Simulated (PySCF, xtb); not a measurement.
Ga2(mu-AsH2)2(H)4 (As2Ga2H8), SMILES [AsH2][GaH2].[AsH2][GaH2] (of the two monomers; the molecule is their bridged dimer), neutral, multiplicity 1.

GFN2-xTB run with xtb 6.7.1 at its own geometry gives an orbital gap of 3.74 eV and a dipole moment of 0.69 D.

Geometry optimised at PBE-D3(BJ)/def2-SVP. The isomer is the one that the SMILES or the coordinates give; other isomers of the formula were not compared.

Task: What does PBE/def2-TZVP (PySCF) give? (Estimate from the structure and the level; the computed values follow.)

Result: gap 4.18 eV (levels -6.13 and -1.96 eV), dipole 0.45 D.
